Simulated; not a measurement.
Basis sets compared for Cu(CO)Br (CuCBrO). Total charge 0; singlet. Geometry PBE0-D4/def2-SVP. The program on 4 threads of Arm Neoverse V2 on a shared host; times are rough, and most runs start from earlier orbitals.

```xyz
4

Cu    0.219   -0.118   -0.589
C    -0.421    0.196    1.085
O    -0.807    0.405    2.126
Br    1.009   -0.483   -2.622
```

Binding counts from free atoms (Cu doublet, C triplet, O triplet, Br doublet) in the same basis, without a counterpoise term.

```tsv
level	functions	energy (Eh)	HOMO (eV)	LUMO (eV)	binding per atom (eV)	wall time
PBE-D4/def2-SVP	91	-4326.7007	-6.07	-3.27	4.44	0.65 s
PBE-D4/def2-TZVP	155	-4327.3994	-6.40	-3.48	4.28	1.1 s
r2SCAN-D4/def2-TZVP (with forces)	155	-4328.0630	-6.65	-3.36	4.16	3.2 s
PBE0-D4/def2-SVP	91	-4326.7809	-7.13	-2.47	4.13	1 s
PBE0-D4/def2-TZVP	155	-4327.4704	-7.43	-2.61	4.02	1.9 s
```

Estimate the rows for PBE-D4/def2-TZVPD, r2SCAN-D4/def2-TZVPD, PBE0-D4/def2-TZVPD.


```csv
level,functions,energy (Eh),HOMO (eV),LUMO (eV),binding per atom (eV),wall time
PBE-D4/def2-TZVPD,182,-4327.4022,-6.49,-3.55,4.28,1.9 s
r2SCAN-D4/def2-TZVPD,182,-4328.0651,-6.71,-3.42,4.16,3.7 s
PBE0-D4/def2-TZVPD,182,-4327.4726,-7.50,-2.69,4.02,2.8 s
```
